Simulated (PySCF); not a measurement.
H$_{3}$BeFOSi (SMILES [F][Be][O][SiH3]), singlet, geometry from GFN2-xTB (such geometries of metal compounds can be far from the true shape); BLYP/6-31G, TDA (PySCF).

A correct input:

Input for PySCF:
```python
from pyscf import gto, scf, dft, tdscf

mol = gto.M(
    atom='''
Be    0.607897    0.199153    1.187850
F     1.368338    0.427130    2.316873
O    -0.049722   -0.037683   -0.018912
Si   -0.810153   -0.246512   -1.434417
H    -2.224635   -0.422597   -1.105635
H    -0.225601   -1.434675   -2.056561
H    -0.556474    0.969135   -2.207914
''',
    basis='6-31g',
    charge=0,
    spin=0,
    verbose=4,
)

mf = dft.RKS(mol)
mf.xc = 'blyp'
mf.kernel()
td = mf.TDA()
td.nstates = 5
td.kernel()
td.analyze()
```

It converges to -481.14582 Eh.

Edit:
```diff
 mf.xc = 'blyp'
+mf.max_cycle = 2
 mf.kernel()
```

Q: Predict the outcome of the edited job.

A: The response ran on an unconverged SCF. The run doesn't converge: `WARN: Ground state SCF is not converged`.

Edit:
```diff
 ''',
-    basis='6-31g',
+    basis='sto-3g',
     charge=0,
```

Q: Predict the outcome of the edited job.

A: A minimal basis was used for excited states. The run ends without an error and gives excitation energies of 7.66, 7.76, 8.31, 8.56, 8.60 eV, where the correct input gives 6.59, 6.60, 7.88, 7.90, 8.38 eV.

Edit:
```diff
 mf.kernel()
-td = mf.TDA()
+td = mf.TDDFT_TDA()
 td.nstates = 5
```

Q: What happens when this is run?

A: The class name is misspelt. The run stops with an error: `AttributeError: 'RKS' object has no attribute 'TDDFT_TDA'`.
